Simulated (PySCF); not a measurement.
# Structure revision by computed shifts

A compound C₄H₉ClO₃Si gives the data below (simulated from a calculation) and was assigned the structure `CO[Si]1(Cl)COCOC1`.

$^{13}$C{$^{1}$H} NMR (computed): δ 101.0 (CH), 74.6 (CH2), 67.4 (CH2), 57.3 (CH3).

$^{1}$H NMR (500 MHz, computed): δ 5.44 (m, 1H), 5.14 (m, 1H), 3.98 (m, 1H), 3.86 (m, 1H), 3.72 (s, 3H), 3.56 (m, 1H), 2.74 (m, 1H).

Computational details: geometry: GFN2-xTB, shieldings: GIAO PBE0/pcSseg-1, in PySCF 2.14.0 with density-fitted response routines (in vacuum, one conformer, non-relativistic Hamiltonian, one averaged value for each set of equivalent atoms).

δ = σ(ref) − σ, references computed at the same level: TMS for $^{1}$H and $^{13}$C.

Question: Compare with the shifts computed for the proposed structure, pairing carbons in order of shift.

Answer: Structure with atom numbers: `[CH3:1][O:2][Si:3]1([Cl:4])[CH2:5][O:6][CH2:7][O:8][CH2:9]1` (H(Xn): hydrogen on atom n).

```csv
atom,computed for proposal,given list,difference
C7,99.8,101.0,-1.2
C5,68.2,74.6,-6.4
C9,68.2,67.4,+0.8
C1,52.6,57.3,-4.7
```

The rms difference is 4.0 ppm and the largest -6.4 ppm at C5 (sp3 CH2 bonded to O and Si). The proposal also would give 3 carbon signals, not 4. The carbon types in order of shift don't match either: CH2, CH2, CH2, CH3 for the proposal against CH, CH2, CH2, CH3 in the data. The proposal doesn't fit.

Question: Which isomer fits?

Answer: `[Si@@H]1(Cl)COC[C@@H](OC)O1`.

- Carbon types of the structure: 1 × CH, 2 × CH2, 1 × CH3, leaving 1 H on heteroatoms.
- δC 101.0: sp3 carbon bearing two oxygens; 2 electronegative neighbours deshield it.
- δC 74.6: sp3 CH2 bonded to O; deshielded by the electronegative neighbour.
- δC 67.4: sp3 CH2 bonded to O and Si; the inductive effect lowers its shielding.
- δC 57.3: methyl carbon bonded to O; the inductive effect lowers its shielding.

Other isomers checked: CO[C@@H]1O[SiH2]OC[C@@H]1Cl (rms 5.4 ppm); CO[C@@H]1[C@@H](Cl)[C@@H]1O[SiH2]O (rms 18.3 ppm).

This is the structure that produced the data.

Shifts are as computed. Against solution values, carbons near 30 ppm lie about +3 ppm off and those near 130 ppm about +5 ppm. Of 1211 compounds with measured shifts, 218 miss one by over three times the rms of a fit or turn the order of signals round; such compounds aren't used in these exercises. Multiplicities follow the n + 1 count of equivalent neighbours, as no J values were calculated; m marks all less simple cases, F and P coupling included.

Time and hardware: 4 timed runs behind this (PBE0/pcSseg-1 NMR shielding; inputs of 18 atoms) took 38 to 81 s of wall time each, on one thread of Intel Xeon 6975P-C or Intel Xeon at 2.7 GHz. The hosts were shared with other jobs.
